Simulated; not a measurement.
Compare A (`OB(F)CF`) with its isomer B (`COB(F)F`).

Computed with an electronic-structure code on PBE0-D4/def2-TZVP structures; ΔE is electronic, products minus reactants. CCSD(T)/CBS is the MP2 limit (def2-TZVPP, def2-QZVPP) plus CCSD(T) − MP2 in def2-TZVPP, frozen cores. Functionals use def2-TZVPP. B3LYP here is the variant with VWN-RPA as its local correlation; programs differ in this. Each species was taken in one conformer, which may not be the lowest.

Task: Which is lower in electronic energy at CCSD(T)/CBS, and by how much? (Best estimate.)

Result: The calculation gave: B, by 32.0 kcal/mol.

Task: Give E(B) − E(A) in kcal/mol with BLYP-D4, B3LYP-D4, PBE0-D4, CCSD(T)/def2-TZVPP, HF/def2-TZVPP, CCSD(T)/def2-SVP, ωB97M-V. (Estimate.)

Result: the program gave: BLYP-D4 -30.8, B3LYP-D4 -31.8, PBE0-D4 -30.9, CCSD(T)/def2-TZVPP -32.6, HF/def2-TZVPP -35.7, CCSD(T)/def2-SVP -35.5, ωB97M-V -31.2. None reverses the order clearly.

Task: Does the order hold for the free energy at 298.15 K (harmonic terms from PBE0-D4)? (Best estimate.)

Result: Computed: Yes: G(B) − G(A) = -32.2 kcal/mol, for one conformer each. Modes under 60 cm⁻¹, often nearly free rotors, make the harmonic entropy too high.

Largest T1 diagnostic: 0.012.

From PBE to PBE0 (25 % exact exchange), in def2-TZVPP and without D4, E(B) − E(A) moves by −1.4 kcal/mol. At CCSD(T), def2-SVP lies −3.4 kcal/mol from the extrapolated value and def2-TZVPP −0.6 kcal/mol.

Wall times of runs on species here (8 atoms): BLYP-D4/def2-TZVPP single point (2 runs), 1 to 2 s each; CCSD(T)/def2-SVP single point (2 runs), 2 to 4.2 s each; MP2/def2-QZVPP single point (2 runs), 7.5 to 25 s each; PBE0-D4/def2-TZVP vibrational analysis (2 runs), 46 s to 1.9 min each. They ran on 2 threads of AMD EPYC 9R45 (where recorded). Some hosts were shared with other jobs. The program was a development build.
